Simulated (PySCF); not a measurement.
An unknown gives this computed stick spectrum. Method: TDDFT PBE0/def2-SVPD, vertical, gas phase, core orbitals frozen in the response (PySCF 2.14.0, density-fitted response routines). Geometries: GFN2-xTB, one conformer each.

```tsv
state	λ (nm)	f
S1	201.0	0.167
S2	196.1	0.022
S3	195.1	0.0039
S4	189.3	0.0018
S5	181.5	0.0046
S6	181.5	0.041
S7	178.1	0.017
S8	173.8	0.0035
```

Triplets computed (Tamm–Dancoff): 4.76, 5.90, 6.09 eV.

**Question.** Which candidate is it? All have the formula C4H12OSi2.
A. `CC[SiH2]O[C@@H]1C[SiH2]1`
B. `C[C@@H]1C[C@H]1[SiH2]O[SiH3]`
C. `[SiH3]O[SiH2]C1CCC1`
D. `C[SiH2]CO[C@@H]1C[SiH2]1`
E. `[SiH3]CCO[C@H]1C[SiH2]1`

**Answer.** E. Its S1 lies at 6.17 eV; the nearest of the others has S1 at 6.58 eV. S1 is HOMO→LUMO (87%). Löwdin shares by element: HOMO carbon 45% or more, silicon 28% or more, oxygen 9% (atoms not listed hold the other 18%); LUMO silicon 40% or more, hydrogen 23% or more, carbon 12% or more (atoms not listed hold the other 25%). At the same level the other candidates give, for their lowest levels:
- `CC[SiH2]O[C@@H]1C[SiH2]1`: 223 nm (f 0.056); 215 nm (f 0.113); 206 nm (f 0.009); 197 nm (f 0.007); 194 nm (f 0.085); T1 4.43 eV; HOMO -6.41, LUMO 0.13 eV
- `C[C@@H]1C[C@H]1[SiH2]O[SiH3]`: 184 nm (f 0.012); 179 nm (f 0.007); 169 nm (f 0.001); 166 nm (f 0.003); 164 nm (f 0.010); T1 6.52 eV; HOMO -7.78, LUMO 0.03 eV
- `[SiH3]O[SiH2]C1CCC1`: 188 nm (f 0.001); 176 nm (f 0.004); 173 nm (f 0.005); 163 nm (f 0.003); 161 nm (f 0.019); T1 6.37 eV; HOMO -7.67, LUMO 0.05 eV
- `C[SiH2]CO[C@@H]1C[SiH2]1`: 220 nm (f 0.129); 211 nm (f 0.031); 207 nm (f 0.004); 198 nm (f 0.099); 195 nm (f 0.017); T1 4.41 eV; HOMO -6.38, LUMO 0.12 eV

Conformer computed: `[SiH3:1][CH2:2][CH2:3][O:4][C@H:5]1[CH2:6][SiH2:7]1`: Si1–C2–C3–O4 34°, C2–C3–O4–C5 -168°, C3–O4–C5–C6 75°.

Cost: 5 timed runs behind this (TDDFT PBE0/def2-SVPD; inputs of 19 atoms) took 54 s to 2.6 min of wall time each (median 56 s), on one thread of various Arm Neoverse and Intel Xeon processors (where recorded). Some hosts were shared with other jobs.
